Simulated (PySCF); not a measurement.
Acid–base and redox partners of c1ccncc1. Gas-phase values, no solvent. One relaxed conformer stands for each flexible species; it need not be the lowest. Strings in code marks are SMILES.

Quantity: electronic energy of isomers of C5H6N (charge +1) relative to `c1cc[nH+]cc1`, in kJ/mol.

A: `C1=CC[N+]C=C1` (not the most basic site)
B: `C1=CN=CC[CH+]1` (not the most basic site)
C: `C1=CN=C[CH+]C1` (not the most basic site)

Question: Order them by electronic energy of isomers of C5H6N (charge +1) relative to `c1cc[nH+]cc1` (lowest first) at the level PBE-D3(BJ)/def2-TZVP // PBE0-D4/def2-TZVP (PySCF).

Answer: B (219.6 kJ/mol), A (241.3 kJ/mol), C (262.9 kJ/mol)
